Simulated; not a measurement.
All-electron atom: Ca II in [Ar] 4s1 (the NIST ground configuration).

All-electron calculation, Dirac Kohn-Sham, BLYP, spin-unpolarised, spherical densities, finite nucleus; Fermi nuclear charge, rms radius 3.4776 fm. Program: a radial shooting solver on a logarithmic mesh with Libxc functionals.

Energy parts (hartree):
part                       energy
total                  -680.33856
kinetic                 685.73534
electron-nucleus      -1611.66204
Hartree                 281.67310
exchange-correlation    -36.08495

Orbitals (lengths in bohr, moments of r in powers of bohr; <r^-3> diverges for s and p1/2):
orbital  occ.  eigenvalue (hartree)      <r^4>  <r^-3>
1s1/2       2             -145.4406  0.0001625       -
2s1/2       2             -15.47898    0.04397       -
2p1/2       2             -12.65074    0.03625       -
2p3/2       4             -12.51503    0.03723   184.5
3s1/2       2              -1.97411      3.875       -
3p1/2       2              -1.28358      6.286       -
3p3/2       4              -1.26929      6.446   19.55
4s1/2       1              -0.33017      325.3       -

The highest occupied level is 4s1/2 at -8.984 eV. Summed over all electrons, <r^2> = 30.11 bohr^2, which gives a Langevin (diamagnetic) susceptibility term of -23.8 x 10^-6 cm^3/mol.

The calculation behind this needed 0.08 s on one thread (processor not recorded).
